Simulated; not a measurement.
The numbers below are computed, except where a source is named.
All-electron atom: U in [Rn] 5f3 7s2 7p1 (not the ground configuration).

Level of theory: Dirac Kohn-Sham, LDA (Slater exchange, Perdew-Wang correlation), spin-unpolarised, spherical densities, finite nucleus; open shells fill j = l - 1/2 first; Fermi nuclear charge, rms radius 5.8571 fm (a radial shooting solver on a logarithmic mesh with Libxc functionals).

Energy parts (eV):
part                       energy
total                  -763302.22
kinetic                 933006.84
electron-nucleus      -1968466.78
Hartree                 284788.35
exchange-correlation    -12630.63

Orbitals (lengths in bohr, moments of r in powers of bohr):
orbital	occ.	eigenvalue (eV)	<r^4>
1s1/2	2	-115562.2	1.968e-07
2s1/2	2	-21587.71	0.00002669
2p1/2	2	-20845.42	0.00001522
2p3/2	4	-17022.71	0.00002873
3s1/2	2	-5450.316	0.0009496
3p1/2	2	-5106.647	0.0008033
3p3/2	4	-4226.086	0.001276
3d3/2	4	-3670.797	0.0008076
3d5/2	6	-3491.919	0.0009222
4s1/2	2	-1388.752	0.01931
4p1/2	2	-1232.915	0.01962
4p3/2	4	-1003.097	0.02995
4d3/2	4	-751.8564	0.03144
4d5/2	6	-709.5599	0.03534
4f5/2	6	-379.0815	0.03780
4f7/2	8	-368.0621	0.04001
5s1/2	2	-310.0367	0.3494
5p1/2	2	-249.2442	0.4198
5p3/2	4	-194.5741	0.6487
5d3/2	4	-105.0845	1.113
5d5/2	6	-96.9923	1.269
6s1/2	2	-49.6362	8.429
6p1/2	2	-32.0039	13.75
6p3/2	4	-22.9936	23.98
5f5/2	3	-5.6557	16.88
7s1/2	2	-5.3493	441.5
5f7/2	0	-4.8170	20.22
7p1/2	1	-2.3850	1284
7p3/2	0	-1.6503	2344

The highest occupied level is 7p1/2 at -2.385 eV. The configuration is held as typed, so some empty levels lie below it. The electron density at the nucleus is 6.109e+06 e/bohr^3. The density falls to 0.001 e/bohr^3 at r = 5.60 bohr. Summed over all electrons, <r^2> = 116.1 bohr^2, which gives a Langevin (diamagnetic) susceptibility term of -91.9 x 10^-6 cm^3/mol.

The run behind this needed 0.2 s of wall time on one thread (processor not recorded).
